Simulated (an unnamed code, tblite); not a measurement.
Species of one formula, C12H24Br3MoO3 (quartet), each relaxed with r2SCAN-D4/def2-SVP in the unnamed code.

In the def2 sets Mo takes a core potential; there is no spin–orbit coupling. The xTB rows come from tblite. Correlated methods freeze 42 core orbitals; core or outer-core shells of Br, Mo are correlated, in sets that lack core-valence functions. Single mean-field runs in def2-SVP, def2-TZVP are fitted with def2-universal-jkfit.

Other spin states weren't relaxed.

A: mer-MoBr3(THF)3 (C12H24Br3MoO3)

B: fac-MoBr3(THF)3 (C12H24Br3MoO3)

Problem. Estimate which lies lowest at each level, and how far above it the others are (kJ/mol).

Solution. 
```
              level    A     B
           GFN1-xTB  5.0   0.0
           GFN2-xTB  0.0  14.1
        HF/def2-SVP  0.0  36.6
    PBE-D4/def2-SVP  0.0  11.2
   PBE-D4/def2-TZVP  0.0  11.3
r2SCAN-D4/def2-TZVP  0.0  11.9
   B97M-V/def2-TZVP  0.0   9.6
   PBE0-D4/def2-SVP  0.0  16.5
  PBE0-D4/def2-TZVP  0.0  15.9
       MP2/def2-SVP  0.0  15.3
```
Point groups (tolerance 0.1 Å): A not assigned, B C3. A and B have the same bonds, so they are conformers or stereoisomers.

The unnamed code was a development build.
